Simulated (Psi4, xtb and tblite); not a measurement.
Internal rotation in C₂₁H₁₅N₃, SMILES c1ccccc1-c1nc(nc(n1)-c1ccccc1)-c1ccccc1. Scanned: dihedral N6–C5–C4–C3; all other coordinates were relaxed at GFN2-xTB. Points at φ and −φ are mirror images. Heavy atoms are numbered in the order of the SMILES c1ccc(-c2nc(-c3ccccc3)nc(-c3ccccc3)n2)cc1, hydrogens after them in the order of the atoms that carry them; the mirror image has the same energies with the sign of each dihedral reversed.

- GFN2-xTB (xtb and tblite)
- PBE-D3(BJ)/def2-SVP // GFN2-xTB (Psi4)

Energies relative to the lowest point of each profile, in mEh; the last columns give the difference from PBE-D3(BJ):

```tsv
φ / °	GFN2-xTB	PBE-D3(BJ)/def2-SVP	GFN2-xTB − PBE-D3(BJ)/def2-SVP
-160	0.3	1.1	-0.7
-140	2.0	4.2	-2.2
-120	4.8	9.1	-4.3
-100	7.0	13.4	-6.4
-80	7.0	13.4	-6.4
-60	4.8	9.2	-4.4
-40	2.0	4.3	-2.2
-20	0.4	1.1	-0.7
0	0.0	0.0	0.0
20	0.4	1.1	-0.7
40	2.0	4.3	-2.2
60	4.8	9.2	-4.4
80	7.0	13.4	-6.4
100	7.0	13.4	-6.4
120	4.8	9.1	-4.3
140	2.0	4.2	-2.2
160	0.3	1.1	-0.7
180	0.0	0.0	0.0
```

GFN2-xTB is furthest from PBE-D3(BJ)/def2-SVP at -80 (-6.4 mEh, below); its mean absolute difference over the points is 3.1 mEh.
